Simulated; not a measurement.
The numbers below are computed, except where a source is named.
All-electron atom: Db3+ in [Rn] 5f14 6d2.

Code: a radial shooting solver on a logarithmic mesh with Libxc functionals. Model: scalar-relativistic Kohn-Sham, BLYP, spin-unpolarised, spherical densities, finite nucleus; Fermi nuclear charge, rms radius 5.96 fm (estimated from 0.836 A^(1/3) + 0.57 fm).

Energy parts (eV):
| part | energy |
|---|---|
| total | -1073433.24 |
| kinetic | 1351080.92 |
| electron-nucleus | -2795757.06 |
| Hartree | 387677.84 |
| exchange-correlation | -16434.94 |

Orbitals (lengths in bohr, moments of r in powers of bohr; r(max) is where P^2 peaks; r(90%) holds 90 % of the orbital's charge):
| orbital | occ. | eigenvalue (eV) | <r^2> | r(max) | <r^4> | r(90%) |
|---|---|---|---|---|---|---|
| 1s | 2 | -161667.8 | 0.0001756 | 0.006214 | 9.315e-08 | 0.0208 |
| 2s | 2 | -31929.05 | 0.002575 | 0.03880 | 0.00001185 | 0.0730 |
| 2p | 6 | -25032.77 | 0.002515 | 0.03476 | 0.00001275 | 0.0743 |
| 3s | 2 | -8412.004 | 0.01660 | 0.1112 | 0.0004178 | 0.177 |
| 3p | 6 | -6551.737 | 0.01900 | 0.1176 | 0.0005655 | 0.192 |
| 3d | 10 | -5261.097 | 0.01606 | 0.09688 | 0.0004477 | 0.181 |
| 4s | 2 | -2325.858 | 0.07468 | 0.2463 | 0.007944 | 0.368 |
| 4p | 6 | -1721.946 | 0.09125 | 0.2703 | 0.01204 | 0.408 |
| 4d | 10 | -1230.102 | 0.09842 | 0.2727 | 0.01469 | 0.431 |
| 4f | 14 | -749.0991 | 0.09105 | 0.2315 | 0.01413 | 0.428 |
| 5s | 2 | -577.8959 | 0.2969 | 0.4961 | 0.1226 | 0.725 |
| 5p | 6 | -381.0405 | 0.3898 | 0.5604 | 0.2151 | 0.836 |
| 5d | 10 | -208.2108 | 0.5162 | 0.6208 | 0.3969 | 0.976 |
| 5f | 14 | -50.4298 | 0.9557 | 0.7216 | 1.727 | 1.39 |
| 6s | 2 | -110.7877 | 1.371 | 1.021 | 2.682 | 1.57 |
| 6p | 6 | -63.6027 | 2.194 | 1.246 | 7.118 | 2.01 |
| 6d | 2 | -27.3471 | 4.919 | 1.728 | 38.78 | 3.10 |
| 7s | 0 | -28.6346 | 7.793 | 2.410 | 85.87 | 3.75 |
| 7p | 0 | -19.5910 | 12.91 | 3.141 | 234.3 | 4.82 |

The highest occupied level is 6d at -27.347 eV. The configuration is held as typed, so some empty levels lie below it. The electron density at the nucleus is 2.137e+07 e/bohr^3 (large components only). The density falls to 0.001 e/bohr^3 at r = 3.61 bohr. For comparison, the ionisation energy in NIST's Atomic Spectra Database is 33 eV (theoretical). In exact Kohn-Sham theory the highest level is minus the ionisation energy, but local and semilocal functionals leave it too shallow, through self-interaction and a potential that decays too fast; potentials with the right tail come closer. Summed over all electrons, <r^2> = 50.51 bohr^2, which gives a Langevin (diamagnetic) susceptibility term of -40 x 10^-6 cm^3/mol.

Beside tabulated values, note that spin-unpolarised runs miss the spin-polarisation part of the exchange energy of open shells, and scalar-relativistic runs lack spin-orbit coupling.

Run time: the run behind this took 0.19 s (wall time) on one thread of Arm Neoverse V2. The host was shared with other jobs, which can slow a run.
